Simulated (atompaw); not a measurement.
## How hard is this Li PAW (atompaw) potential?

* Element: Li (Z = 3)
* Generator: atompaw 4.2.0.5
* Type: PAW
* Functional: PBE
* Relativity: scalar-relativistic
* Frozen core: none
* Valence charge: 3
* Reference configuration: 1s2 2s1 2p0
* Partial waves: 1s (bound); 2s (bound); 2p (bound, empty); 2p channel at 0.6 Ry
* Local potential: troulliermartins scheme with l = 2 at 0.5 Ry, radius 2.80 bohr
* Core correction: none
* Augmentation charge: besselshape compensation charge, radius 2.45 bohr; PAW radius 3.00 bohr; waves and projectors: bloechl

The pseudo-atom Hamiltonian at the reference potential is diagonalised in spherical Bessel functions j_l(qr) that vanish at 20 bohr, with q² up to the cutoff. All-electron valence levels (Ry): 1s -3.8112, 2s -0.2112, 2p -0.0801.

Task: How do the lowest levels (Ry) of each channel move with the cutoff, and are there ghosts?

Result:

| cutoff (Ry) | s #1 | s #2 | s #3 | p #1 | p #2 | d #1 | d #2 | f #1 | f #2 | Σ f·Δε (mRy) |
| --- | --- | --- | --- | --- | --- | --- | --- | --- | --- | --- |
| 8 | -3.8017 | -0.1803 | 0.0116 | -0.0800 | 0.0384 | 0.0439 | 0.1355 | 0.0982 | 0.2207 | 50.1 |
| 10 | -3.8076 | -0.1958 | 0.0083 | -0.0800 | 0.0384 | 0.0439 | 0.1355 | 0.0982 | 0.2207 | 22.8 |
| 12 | -3.8100 | -0.2051 | 0.0064 | -0.0800 | 0.0384 | 0.0439 | 0.1355 | 0.0982 | 0.2207 | 8.7 |
| 15 | -3.8109 | -0.2092 | 0.0056 | -0.0800 | 0.0384 | 0.0439 | 0.1355 | 0.0982 | 0.2207 | 2.7 |
| 18 | -3.8112 | -0.2110 | 0.0053 | -0.0801 | 0.0384 | 0.0439 | 0.1355 | 0.0982 | 0.2207 | 0.3 |
| 21 | -3.8112 | -0.2112 | 0.0052 | -0.0801 | 0.0384 | 0.0439 | 0.1355 | 0.0982 | 0.2207 | 0.1 |
| 25 | -3.8112 | -0.2112 | 0.0052 | -0.0801 | 0.0384 | 0.0439 | 0.1355 | 0.0982 | 0.2207 | 0.0 |
| 400 | -3.8112 | -0.2112 | 0.0052 | -0.0801 | 0.0384 | 0.0439 | 0.1355 | 0.0982 | 0.2207 | 0.0 |

Result: no extra level below or beside the all-electron valence levels (s, p, d, f tested); 10 mRy is reached at 12 Ry and 1 mRy at 18 Ry.

The atompaw run behind this took 0.53 s of wall time on one thread (processor not recorded).
